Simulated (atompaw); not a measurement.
## Logarithmic derivatives: Bk, PAW (atompaw)

berkelium (Bk), PAW, made with atompaw 4.2.0.5 (PBE, scalar-relativistic). Core [Xe] 4f14 5d10, reference 5f9 6s2 6p6 6d0 7s1.5 7p0.5. Waves: 6s (bound): rc 1.75 bohr; 7s (bound): rc 2.20 bohr; 6p (bound): rc 2.60 bohr; 7p (bound): rc 3.00 bohr; 6d (bound, empty): rc 3.00 bohr; 6d channel at 3.95 Ry: rc 3.00 bohr; 5f (bound): rc 1.50 bohr; 5f channel at 1.3 Ry: rc 1.50 bohr. Local part: bessel scheme, radius 2.45 bohr. Core correction: smooth core density matched at 1.55 bohr. Augmentation charge: besselshape compensation charge, radius 2.30 bohr; PAW radius 3.00 bohr; waves and projectors: modrrkj vanderbiltortho.

The phase is arctan(r·u′/u) with u = r·R(r), unwrapped; energies in Ry, scanned from -6 to 5 Ry. A pole is an energy at which the radial function vanishes at the test radius. The pseudo phase is shifted by a multiple of π to meet the all-electron one at the reference energy, and phase errors are pseudo minus all-electron; the curves can meet again beyond the range given. Levels narrower than the energy grid can be missing from the lists of poles.

| channel | radius (bohr) | reference energy (Ry) | poles, all-electron | poles, pseudo | unbroken range about the reference energy with phases within 0.05 rad | phase error 1 Ry above the reference energy (rad) |
| --- | --- | --- | --- | --- | --- | --- |
| s | 3.01 | -0.33 | -4.04, 2.03 | -4.04, 1.94 | below 3.4 | -0.003 |
| p | 3.01 | -0.10 | -1.65, 3.87 | -1.65, 3.83 | the whole range | +0.001 |
| d | 3.01 | -0.11 | 0.84 | 0.83 | the whole range | -0.002 |
| f | 3.01 | -0.33 | -0.27, 3.79 | -0.21 | -0.3 to -0.3 | +0.122 |

Phases in the d channel:

```
E (Ry)  all-electron  pseudo
 -6.00         1.433   1.432
 -5.52         1.427   1.426
 -5.04         1.419   1.419
 -4.56         1.411   1.411
 -4.08         1.401   1.401
 -3.60         1.389   1.389
 -3.12         1.374   1.373
 -2.64         1.354   1.354
 -2.16         1.327   1.326
 -1.68         1.285   1.284
 -1.20         1.211   1.210
 -0.72         1.031   1.030
 -0.24         0.143   0.143
  0.24        -1.262  -1.263
  0.72        -1.537  -1.538
  1.20        -1.651  -1.653
  1.68        -1.740  -1.743
  2.16        -1.849  -1.853
  2.64        -2.055  -2.061
  3.12        -2.705  -2.717
  3.60        -3.949  -3.951
  4.08        -4.372  -4.372
  4.56        -4.521  -4.522
```

Time and hardware: the atompaw run behind this took 47 s of wall time on one thread (processor not recorded).
